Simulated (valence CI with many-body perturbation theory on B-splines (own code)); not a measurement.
**Th LXXVII: what the settings do**

Computed by configuration interaction combined with many-body perturbation theory (CI+MBPT): four valence electrons over a frozen Dirac-Fock core [Ne], radial functions for each j: 6 s, 6 p, 5 d, 3 f, 1 g, with the one-electron correlation potential Σ1, the two-electron term Σ2, the three-electron term Σ3, Breit, model QED; selected CI, second order for the rest, scaled by the run's own slope (own B-spline code, finite nucleus).

No measured spectrum was set against this ion. As an estimate, large intervals hold to a few tenths of a per cent, small ones and those within an open d or f shell to about a per cent.

The reference run has the lowest level (3s^2 3p1/2^2) J=0 and an ionisation energy of 10788.8 eV. Its largest variational space holds 10000 state functions.

Levels are named by their leading jj configuration (3d3/2^4 stands for four electrons in 3d with j = 3/2), which in mixed levels can hold well under half, so a name can repeat and another be missing.

Changed runs:
A. orbitals per symmetry with explicit Σ2 and valence Breit (the others get mean screening factors) 5 → 7
B. lowest core n in screening and Σ2 1 → 2
C. size limit of the variational space 10000 → 3000; second order for the rest on → off
D. cutoff of virtual states (hartree) 16200 → 355.56 (bad on purpose)

Excitation energies of the reference run in cm⁻¹, and shifts in cm⁻¹:

| Level | Reference | A | B | C | D |
| --- | --- | --- | --- | --- | --- |
| (3s^2 3p1/2 3p3/2) J=1 | 7424770 | +14 | +14 | +87 | -1698 |
| (3s^2 3p1/2 3p3/2) J=2 | 7515900 | +24 | +7.6 | +410 | -1724 |
| (3s 3p1/2^2 3p3/2) J=2 | 9324000 | +22 | +85 | +592 | -176 |
| (3s 3p1/2^2 3p3/2) J=1 | 9576320 | +9.3 | +105 | +323 | -595 |
| (3s^2 3p1/2 3d3/2) J=2 | 9700190 | +29 | +28 | +728 | -2470 |
| (3s^2 3p1/2 3d3/2) J=1 | 10206500 | +16 | +62 | +383 | -1746 |
| (3s^2 3p1/2 3d5/2) J=2 | 11529100 | +21 | +29 | +667 | -3299 |
| (3s^2 3p1/2 3d5/2) J=3 | 11551300 | +27 | +29 | +449 | -3289 |
| (3s 3p1/2^2 3d3/2) J=1 | 11647400 | +10 | +90 | +91 | -953 |
| (3s 3p1/2^2 3d3/2) J=2 | 11727600 | +16 | +91 | +465 | -956 |
| (3s 3p1/2^2 3d5/2) J=3 | 13428700 | +22 | +92 | +168 | -1822 |
| (3s 3p1/2^2 3d5/2) J=2 | 13576600 | +15 | +93 | +615 | -1712 |
| Ionisation energy (eV) | 10788.8 | +0.0047 | +0.0039 | 0 | -0.8 |

Run times: 5 timed runs behind this took 6 to 9.4 s of wall time each (median 8.6 s), on one thread of Intel Xeon 6975P-C (Granite Rapids). The hosts were shared, so the times are rough.
